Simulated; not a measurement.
Results of a calculation; reference values are marked as such.
Species: the tin ion Sn3+. Configuration: [Kr] 4d10 5s1.

Level of theory: Dirac Kohn-Sham, PBEsol, spin-unpolarised, spherical densities, finite nucleus; Fermi nuclear charge, rms radius 4.6519 fm (a radial shooting solver on a logarithmic mesh with Libxc functionals).

Energy parts (Ry):
part                        energy
total                 -12348.36207
kinetic                13000.88227
electron-nucleus      -29878.59059
Hartree                 4852.67748
exchange-correlation    -323.33123

Orbitals (lengths in bohr, moments of r in powers of bohr; <r^-3> diverges for s and p1/2; r(max) is where P^2 peaks; r(90%) holds 90 % of the orbital's charge):
orbital  occ.  eigenvalue (Ry)  <r^-3>  r(90%)   r(max)  small-component weight
1s1/2       2        -2132.056       -  0.0522  0.01878                3.37e-02
2s1/2       2        -323.6429       -   0.194   0.1063                7.13e-03
2p1/2       2        -302.5107       -   0.173  0.08181                7.16e-03
2p3/2       4        -285.5724    4299   0.181  0.08633                6.83e-03
3s1/2       2        -64.19878       -   0.500   0.3079                2.06e-03
3p1/2       2        -55.61032       -   0.497   0.2942                2.01e-03
3p3/2       4        -52.51741   800.0   0.513   0.3045                1.92e-03
3d3/2       4        -37.31973   125.7   0.493   0.2493                1.80e-03
3d5/2       6        -36.68103   117.3   0.498   0.2522                1.78e-03
4s1/2       2        -11.99413       -    1.19   0.7456                5.58e-04
4p1/2       2         -9.13590       -    1.27   0.7716                4.97e-04
4p3/2       4         -8.57682   144.6    1.32   0.7964                4.70e-04
4d3/2       4         -4.09259   15.80    1.66   0.8804                3.28e-04
4d5/2       6         -4.01430   14.59    1.68   0.8900                3.21e-04
5s1/2       1         -2.64247       -    3.04    1.889                9.84e-05

The highest occupied level is 5s1/2 at -35.953 eV. For comparison, the ionisation energy in NIST's Atomic Spectra Database is 40.74 eV (measured). In exact Kohn-Sham theory the highest level is minus the ionisation energy, but local and semilocal functionals leave it too shallow, through self-interaction and a potential that decays too fast; potentials with the right tail come closer. The electron density at the nucleus is 1.908e+05 e/bohr^3. The density falls to 0.001 e/bohr^3 at r = 3.32 bohr. Summed over all electrons, <r^2> = 28.04 bohr^2, which gives a Langevin (diamagnetic) susceptibility term of -22.2 x 10^-6 cm^3/mol.

Beside tabulated values, note that spin-unpolarised runs miss the spin-polarisation part of the exchange energy of open shells.

The calculation behind this took 0.12 s of wall time on one thread (processor not recorded).
